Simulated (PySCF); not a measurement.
States of one metal complex from SC-NEVPT2 in the d shell, PySCF, above the ground state:

```tsv
2S+1	degeneracy	energy / cm⁻¹	f (electric dipole)
4	2	0	–
4	2	833	0
4	2	1653	0
4	1	1678	0
4	1	13408	0
2	2	16918	–
2	1	16943	–
2	2	17071	–
2	2	17569	–
4	2	17831	0
2	2	18714	–
2	2	19726	–
```

Which of these complexes, all computed at model or optimised geometries, gave the data?
A. [Cr(NCH)4]3+ (d3, tetrahedral)
B. [VCl5]3- (d3, square pyramidal)
C. [Cr(NCS)6]3- (d3, octahedral)
D. CoBr2 (d7, linear)

D. CoBr2 (d7, linear) has 4Φg, then 4Δg at 833, 4Πg at 1653 cm⁻¹ (NEVPT2). The others: [Cr(NCS)6]3- (d3, octahedral) has 4A2g-like, then 2Eg-like at 16634, 2Eg-like at 16634 cm⁻¹ (NEVPT2); [Cr(NCH)4]3+ (d3, tetrahedral) has 4T1, then 2E at 6933, 4T2 at 8818 cm⁻¹ (NEVPT2); [VCl5]3- (d3, square pyramidal) has 4A1, then 4B2 at 3456, 4B1 at 3910 cm⁻¹ (NEVPT2).

Time and hardware: 4 timed runs behind this (inputs of 3 to 19 atoms) took 7.1 s to 2.4 min of wall time each, on one thread of AMD EPYC 7R43 or Arm Neoverse V2. The hosts were shared with other jobs, which can slow a run.
